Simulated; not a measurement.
Gas-phase electronic energies from the program, PBE0-D4/def2-TZVP geometries. CCSD(T)/CBS adds triple-zeta CCSD(T) − MP2 to the extrapolated MP2 energy (def2 sets, frozen cores). Functionals use def2-TZVPP. For Ga outer-core shells are correlated without core-valence functions, which leaves a few kJ/mol of doubt a bond. Scalar relativity is left out up to krypton. One conformer a species, not always the lowest.

Reaction (redistribution): `[CH3][Zn][O][Si](C)(C)C` + `C#[C][GaH2]` → `C[Si](C)(C)[GaH2]` + `C#C[O][Zn][CH3]`

`[CH3][Zn][O][Si](C)(C)C`:

```xyz
19

C     0.176   -1.725    3.783
Zn   -0.134   -1.209    1.963
O    -0.458   -0.784    0.279
Si   -0.148    0.273   -0.920
C     1.063    1.587   -0.344
C     0.588   -0.644   -2.376
C    -1.743    1.099   -1.445
H    -0.240   -0.984    4.468
H    -0.292   -2.689    3.993
H     1.246   -1.813    3.980
H     2.013    1.141   -0.033
H     1.283    2.302   -1.142
H     0.662    2.152    0.502
H     0.782    0.031   -3.215
H     1.533   -1.120   -2.104
H    -0.092   -1.426   -2.724
H    -2.190    1.655   -0.617
H    -2.472    0.355   -1.779
H    -1.577    1.799   -2.269
```

`C#[C][GaH2]`:

Cartesian coordinates in Å:
```
C 1.753 0.213 -0.485
C 0.596 0.074 -0.164
Ga -1.239 -0.150 0.343
H 2.774 0.336 -0.768
H -1.710 0.474 1.693
H -2.175 -0.946 -0.618
```

`C[Si](C)(C)[GaH2]`:

```xyz
16

C    -0.717   -0.411    1.684
Si    0.001    0.023   -0.003
C     1.086   -1.406   -0.578
C     1.063    1.566    0.162
Ga   -1.798    0.335   -1.595
H     0.089   -0.596    2.401
H    -1.334    0.399    2.080
H    -1.335   -1.310    1.633
H     1.552   -1.197   -1.544
H     0.511   -2.330   -0.676
H     1.887   -1.585    0.146
H     0.475    2.419    0.511
H     1.874    1.401    0.879
H     1.511    1.843   -0.795
H    -2.895   -0.783   -1.817
H    -1.969    1.630   -2.487
```

`C#C[O][Zn][CH3]`:

```xyz
9

C     2.211    2.181    0.880
C     1.383    1.358    1.179
O     0.509    0.487    1.517
Zn   -0.442   -0.441    0.279
C    -1.497   -1.472   -0.943
H     2.943    2.911    0.641
H    -1.031   -1.470   -1.930
H    -1.577   -2.503   -0.595
H    -2.499   -1.049   -1.027
```

**Question.** Is it downhill or uphill in electronic energy at CCSD(T)/CBS, and by how much? (Best estimate.)

**Answer.** The calculation gave: Uphill: ΔE = +2.41 eV.

**Question.** What do these levels give: LDA (SPW92), revPBE-D4, BLYP-D4, r2SCAN-D4, B97M-V, CAM-B3LYP-D4, B2PLYP, r2SCANh, CCSD(T)/def2-SVP, HF/def2-TZVPP, MP2/def2-TZVPP, MP2/CBS(def2)? (An estimate is asked.)

**Answer.** The calculation gave: LDA (SPW92) 1.87, revPBE-D4 1.89, BLYP-D4 2.08, r2SCAN-D4 2.19, B97M-V 2.24, CAM-B3LYP-D4 2.27, B2PLYP 2.32, r2SCANh 2.19, CCSD(T)/def2-SVP 2.10, HF/def2-TZVPP 2.44, MP2/def2-TZVPP 2.50, MP2/CBS(def2) 2.52 eV.

Largest T1 diagnostic among the species: 0.016.

From PBE to PBE0 (25 % exact exchange), in def2-TZVPP and without D4, ΔE moves by +0.11 eV. At CCSD(T), def2-SVP lies −0.31 eV from the extrapolated value and def2-TZVPP −0.02 eV.

Wall times of runs on species here (6 to 19 atoms): CCSD(T)/def2-SVP single point (2 runs), 0.85 to 2.7 s each on 2 to 4 threads, plus one NVIDIA H100 GPU for one of the runs; BLYP-D4/def2-TZVPP single point (4 runs), 0.75 to 7.5 s each on 2 to 4 threads, plus one NVIDIA H100 GPU for 2 of the runs; PBE0-D4/def2-TZVPP single point (4 runs), 0.8 to 4.5 s each on 2 to 4 threads, plus one NVIDIA H100 GPU for 2 of the runs; r2SCAN-D4/def2-TZVPP single point (4 runs), 1.6 to 8 s each on 2 to 4 threads, plus one NVIDIA H100 GPU for 2 of the runs; CCSD(T)/def2-TZVPP single point (2 runs), 8.5 to 12 s each on 2 to 4 threads, plus one NVIDIA H100 GPU for one of the runs; PBE0-D4/def2-TZVP vibrational analysis (2 runs), 25 to 68 s each on 2 to 4 threads, plus one NVIDIA H100 GPU for one of the runs. They ran on AMD EPYC 7R13 or Arm Neoverse V2 (where recorded). Some hosts and some GPUs were shared, so the times are rough. The program was a development build.
